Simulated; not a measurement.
Correlation energies from several functionals, in hartree. Species: Lu41+ [Ar] 3d10 4s2; Ru3+ [Kr] 4d5; Fr [Rn] 7s1; Hf4+ [Xe] 4f14. Calculated with a radial shooting solver on a logarithmic mesh with Libxc functionals: non-relativistic Kohn-Sham, exchange-only B88, spin-polarised, spherical densities, point nucleus. Every spin shell is full or empty, so the densities are truly spherical. Functionals are evaluated on that one density, not self-consistently.

| functional | Lu41+ | Ru3+ | Fr | Hf4+ |
|---|---|---|---|---|
| PW92 | -3.7436 | -3.9135 | -9.0757 | -7.1713 |
| VWN5 | -3.7564 | -3.9316 | -9.1116 | -7.2014 |
| Chachiyo | -3.7188 | -3.8562 | -8.9792 | -7.0923 |
| PBE | -1.7138 | -2.1331 | -5.3659 | -4.1574 |
| AM05 | -3.4759 | -3.6388 | -8.5618 | -6.7440 |
| OP (B88) | -1.6593 | -1.9843 | -4.6116 | -3.6653 |
| TPSS | -1.7183 | -2.1342 | -5.3620 | -4.1571 |
| revTPSS | -1.7307 | -2.1595 | -5.4076 | -4.1912 |
| r2SCAN | -1.7456 | -2.1360 | -5.4168 | -4.2199 |
| B95 | -2.4585 | -2.5939 | -6.6723 | -5.1859 |
| Tao-Mo | -1.6555 | -2.0525 | -5.2466 | -4.0612 |

Time and hardware: 4 timed runs behind this took 0.22 to 0.46 s of wall time each, on one thread (processor not recorded).
